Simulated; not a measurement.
Consider the isomerisation: `CC(O)O[SiH3]` → `C[SiH2]C(O)O`.

Calculated with an electronic-structure code (gas phase, PBE0-D4/def2-TZVP geometries, no zero-point term in ΔE). CCSD(T)/CBS is the MP2 limit (def2-TZVPP, def2-QZVPP) plus CCSD(T) − MP2 in def2-TZVPP, frozen cores. Each species was taken in one conformer, which may not be the lowest.

`CC(O)O[SiH3]`:

Z-matrix (Å, degrees):
```
C
C 1 1.507
H 1 1.091 2 110.5
H 1 1.091 2 109.2 3 -120.0
H 1 1.091 2 110.1 3 120.3
O 2 1.389 1 107.8 3 -179.7
O 2 1.414 1 111.4 3 61.2
H 2 1.104 1 110.6 3 -59.0
H 6 0.962 2 108.1 1 -175.8
Si 7 1.644 2 124.5 1 -86.8
H 10 1.480 7 106.4 2 -169.0
H 10 1.491 7 110.1 2 -49.1
H 10 1.488 7 112.0 2 71.1
```

`C[SiH2]C(O)O`:

Z-matrix (Å, degrees):
```
C
Si 1 1.867
H 1 1.093 2 110.9
H 1 1.092 2 111.1 3 120.1
H 1 1.092 2 110.3 3 -119.8
C 2 1.910 1 109.3 3 65.3
H 2 1.487 1 111.2 3 -57.0
H 2 1.492 1 110.5 3 -178.5
O 6 1.413 2 111.4 1 63.2
O 6 1.403 2 108.3 1 -173.4
H 6 1.099 2 110.7 1 -51.7
H 9 0.963 6 107.7 2 58.1
H 10 0.964 6 108.2 2 176.7
```

```csv
species,SCS-MP2/def2-QZVPP energy (Eh)
`CC(O)O[SiH3]`,-520.24527
`C[SiH2]C(O)O`,-520.21035
```

Problem. Work out ΔE.

Solution. ΔE = (-520.21035) − (-520.24527) = 0.03492 Eh = +91.7 kJ/mol. CCSD(T)/CBS gives +84.5 kJ/mol.

Largest T1 diagnostic among the species: 0.011.

In def2-TZVPP, CCSD(T) changes the Hartree–Fock value by −22.7 kJ/mol (the triples alone add −2.7 kJ/mol) and MP2 changes it by −20.9 kJ/mol. From PBE to PBE0 (25 % exact exchange), in def2-TZVPP and without D4, ΔE moves by +7.8 kJ/mol.

Wall-clock times of runs on species here (13 atoms): PBE0-D4/def2-TZVPP single point (2 runs), 2.5 to 3 s each; MP2/def2-QZVPP single point (2 runs), 21 to 25 s each; PBE0-D4/def2-TZVP relaxation (2 runs), 22 to 27 s each; CCSD(T)/def2-TZVPP single point (2 runs), 2 to 3.7 min each. They ran on 4 threads of Arm Neoverse V2 or Intel Xeon Platinum 8488C. The hosts were shared with other jobs. The program was a development build.
